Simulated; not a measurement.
Values are calculated unless marked as measured or tabulated.
Ti V, configuration [Ar]. Level of theory: Dirac Kohn-Sham, PBE, spin-unpolarised, spherical densities, finite nucleus; Fermi nuclear charge, rms radius 3.5921 fm (a radial shooting solver on a logarithmic mesh with Libxc functionals).

Spin-orbit splittings of the eigenvalues, e(l+1/2) - e(l-1/2), with zeta = 2 splitting/(2l+1) and mean radii in bohr:

| shell | occ. | splitting (eV) | zeta (eV) | <r> j=l-1/2 | <r> j=l+1/2 |
|---|---|---|---|---|---|
| 2p | 6 | 5.767 | 3.844 | 0.2880 | 0.2907 |
| 3p | 6 | 0.7340 | 0.4893 | 1.022 | 1.029 |
| 3d | 0 | 0.07539 | 0.03016 | 1.147 | 1.149 |

Timing: the run behind this took 0.09 s (wall time) on one thread (processor not recorded).
